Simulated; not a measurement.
Reactions of C₂H₄AlClSi, SMILES `C#C[SiH2][AlH][Cl]`.

Program: an electronic-structure code. Geometries: PBE0-D4/def2-TZVP. ΔE: electronic, gas phase. CCSD(T)/CBS is the MP2 limit (def2-TZVPP, def2-QZVPP) plus CCSD(T) − MP2 in def2-TZVPP, frozen cores. This one scheme is used for every species, atoms too. Functionals use def2-TZVPP. No spin–orbit coupling; open shells (•) take unrestricted orbitals. Spin–orbit coupling would lower the free atoms: a little for Al, C, Cl, Si. Elements past krypton have def2 core potentials. For Sn outer-core shells are correlated without core-valence functions, so the limit isn't a true one: a few kJ/mol of doubt a bond, and 10 to 20 or more in all where bonds break to atoms. Each species was taken in one conformer, which may not be the lowest. Close contacts that the SMILES don't draw, and that count in the energies: Al···F 2.02 Å in `FC[SiH2][AlH][Cl]`.

```
                                                                         reaction  ωB97M-V (eV)  CCSD/CBS(def2) (eV)  r2SCAN-D4 (eV)  HF/CBS(def2) (eV)  CCSD(T)/CBS(def2) (eV)
                       `C#C[SiH2][AlH][Cl]` + SiH₄ → `C#C[SiH2][AlH][SiH3]` + HCl          1.54                 1.67            1.35               2.19                    1.56
 `C#C[SiH2][AlH][Cl]` + `[CH3][AlH][OH]` → `C#C[O][AlH][CH3]` + `[SiH3][AlH][Cl]`          1.10                 1.21            1.06               1.05                    1.22
                 `C#C[SiH2][AlH][Cl]` + `O=CO` → `C#C[SiH2]C(=O)O` + `[AlH2][Cl]`          0.17                 0.24            0.25               0.22                    0.23
`C#C[SiH2][AlH][Cl]` + `F[CH2][SnH2][F]` → `FC[SiH2][AlH][Cl]` + `C#[C][SnH2][F]`         -0.24                -0.16           -0.16              -0.09                   -0.19
                      `C#C[SiH2][AlH][Cl]` + NH₃ → `[NH2][AlH][Cl]` + `C#C[SiH3]`         -1.03                -1.00           -0.96              -1.14                   -0.97
                         `C#C[SiH2][AlH][Cl]` + NH₃ → `C#C[SiH2]N` + `[AlH2][Cl]`         -0.53                -0.48           -0.41              -0.66                   -0.45
                        `C#C[SiH2][AlH][Cl]` + `CF` → `FC[SiH2][AlH][Cl]` + `C#C`          0.26                 0.37            0.34               0.57                    0.34
                       `C#C[SiH2][AlH][Cl]` + HCl → `[Cl][AlH][Cl]` + `C#C[SiH3]`         -1.71                -1.68           -1.65              -1.87                   -1.65
                            `C#C[SiH2][AlH][Cl]` + H₂ → `[SiH3][AlH][Cl]` + `C#C`          0.14                 0.11            0.21              -0.03                    0.16
                             `C#C[SiH2][AlH][Cl]` → Al• + 2 C• + Cl• + 4 H• + Si•         32.91                32.35           33.01              24.65                   32.91
```

Largest T1 diagnostic: 0.018, for Al•.

Wall-clock times of runs on species here (2 to 12 atoms): PBE0-D4/def2-TZVPP single point (21 runs), 0.05 to 4.6 s each; B97M-V/def2-TZVPP single point (20 runs), 0.15 to 17 s each; wB97M-V/def2-TZVPP single point (21 runs), 0.15 to 20 s each; CCSD(T)/def2-TZVPP single point (21 runs), 0.1 s to 9.4 min each; MP2/def2-QZVPP single point (12 runs), 4.4 to 32 s each; PBE0-D4/def2-TZVP vibrational analysis (20 runs), 0.15 s to 3.7 min each. They ran on 2 to 4 threads of various AMD EPYC, Arm Neoverse and Intel Xeon processors (where recorded). Some hosts were shared, so the times are rough. The program was a development build.
